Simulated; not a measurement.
An input meant for (Cl2Ga-mu-NMe2)2 (C4H12Cl4Ga2N2) (charge 0, singlet).

```yaml
crystal:
  periodic: [false, false, false]
  atoms:
    - {symbol: Ga, position_ang: [0.269246, -0.046765, -1.394420]}
    - {symbol: Cl, position_ang: [-0.968768, -1.216928, -2.724791]}
    - {symbol: Cl, position_ang: [1.928164, 1.050093, -2.241150]}
    - {symbol: N, position_ang: [-0.841021, 1.116583, -0.199952]}
    - {symbol: C, position_ang: [-0.393630, 2.525254, -0.157378]}
    - {symbol: C, position_ang: [-2.291075, 1.048136, -0.480892]}
    - {symbol: Ga, position_ang: [-0.275275, 0.042041, 1.393396]}
    - {symbol: Cl, position_ang: [0.956558, 1.208634, 2.732693]}
    - {symbol: Cl, position_ang: [-1.937089, -1.058350, 2.229666]}
    - {symbol: N, position_ang: [0.840036, -1.117353, 0.199786]}
    - {symbol: C, position_ang: [0.400438, -2.528503, 0.158786]}
    - {symbol: C, position_ang: [2.289755, -1.040594, 0.480413]}
    - {symbol: H, position_ang: [-0.931872, 3.072734, 0.634278]}
    - {symbol: H, position_ang: [0.682889, 2.581836, 0.051592]}
    - {symbol: H, position_ang: [-0.587384, 3.016573, -1.125476]}
    - {symbol: H, position_ang: [-2.857520, 1.572466, 0.306753]}
    - {symbol: H, position_ang: [-2.513884, 1.518516, -1.453147]}
    - {symbol: H, position_ang: [-2.628324, 0.003710, -0.514735]}
    - {symbol: H, position_ang: [0.940724, -3.073598, -0.633127]}
    - {symbol: H, position_ang: [0.598378, -3.018002, 1.126974]}
    - {symbol: H, position_ang: [-0.676026, -2.591077, -0.048616]}
    - {symbol: H, position_ang: [2.621621, 0.005659, 0.511788]}
    - {symbol: H, position_ang: [2.515228, -1.507438, 1.453742]}
    - {symbol: H, position_ang: [2.858852, -1.563615, -0.306182]}
basis:
  gaussian: {orbitals: def2-SVPD, nuclear_model: gaussian}
hamiltonian: {xc: {name: HF}}
correlation: {method: mp2, frozen_orbitals: {Ga: 9}}
```

```sh
$ dft run in.yaml --threads 2 --pin off --events-out ev --progress --plain --max-ram 32768MiB --backend cuda --devices 0, --max-vram 18GiB
```

It prints (some lines left out):

```
Functional definition: HF
Error: "frozen_orbitals" has no count for Cl
```

(1) Something in this input is off. What?

## Answers

(1) Frozen orbitals are typed for one element alone, and the program wants a count for each (the count typed has to fit that element's core, too). The input was rejected before any iteration.

Run time: the run behind this (24 atoms in its input) lasted 9.5 s of wall time on one NVIDIA H100 GPU, with 2 threads of AMD EPYC 7R13. The host and GPU were shared, so the time is rough. The program was a development build.
